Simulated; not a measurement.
Isoelectronic series with 12 electrons, all held in the configuration [Ne] 3s2, which need not be the ground one along the series. All-electron calculation, scalar-relativistic Kohn-Sham, PBE, spin-polarised, spherical densities, point nucleus. Program: a radial shooting solver on a logarithmic mesh with Libxc functionals. Total energies (hartree) and mean radii <r> (bohr):

ion    E (hartree)      3s       2p
Mg      -200.27984   3.150   0.6894
Cl5+    -454.19581   1.310   0.4033
Ti10+   -815.77070  0.8644   0.2859
Co15+  -1286.19689  0.6479   0.2214
Ge20+  -1867.24362  0.5181   0.1804
Rb25+  -2561.17138  0.4310   0.1521
Mo30+  -3370.75822  0.3684   0.1313
Te40+  -5350.95007  0.2838   0.1027
La45+   -6530.2853  0.2538  0.09238
Sm50+   -7842.9649  0.2289  0.08385
Ho55+   -9295.6326  0.2079  0.07664
Hf60+  -10896.1928  0.1899  0.07046
Ir65+  -12654.1129  0.1743  0.06511
Pb70+  -14580.8403  0.1605  0.06041
Fr75+  -16690.3919  0.1482  0.05626
U80+   -19000.2135  0.1371  0.05255

Estimate the row of Ag35+.

Answer. E (hartree) -4299.35314; 3s 0.3210; 2p 0.1153.

Timing: 17 timed runs behind this needed 0.08 to 0.11 s of wall time each (median 0.09 s), on one thread (processor not recorded).
